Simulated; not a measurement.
The same group exchange along the group B, Ga, In.

Calculated with an electronic-structure code (gas phase, PBE0-D4/def2-TZVP geometries, no zero-point term in ΔE). CCSD(T)/CBS is the MP2 limit (def2-TZVPP, def2-QZVPP) plus CCSD(T) − MP2 in def2-TZVPP, frozen cores. Functionals use def2-TZVPP. Elements past krypton have def2 core potentials. For Ga, Ge, In outer-core shells are correlated without core-valence functions, which leaves a few kJ/mol of doubt a bond. Scalar relativity is left out up to krypton. Each species was taken in one conformer, which may not be the lowest.

```
                                                                                       reaction  B2PLYP (kJ/mol)
               `CB(F)[SiH3]` + `C[O][GeH]([OH])[Cl]` → `C[O][Ge]([CH3])([OH])[Cl]` + `FB[SiH3]`                6
`[CH3][Ga]([F])[SiH3]` + `C[O][GeH]([OH])[Cl]` → `C[O][Ge]([CH3])([OH])[Cl]` + `[F][GaH][SiH3]`              -10
`[CH3][In]([F])[SiH3]` + `C[O][GeH]([OH])[Cl]` → `C[O][Ge]([CH3])([OH])[Cl]` + `[F][InH][SiH3]`              -18
```

Give the CCSD(T)/CBS values in the same order. (Estimate.)

The program gave: 2, -10, -21 kJ/mol.

Largest T1 diagnostic: 0.016, for `[F][InH][SiH3]`.

Wall times of runs on species here: PBE0-D4/def2-TZVP vibrational analysis (7 runs), 35 s to 3.1 min each. They ran on 2 to 4 threads of Intel Xeon Platinum 8259CL (where recorded). Some shared hosts; development build.
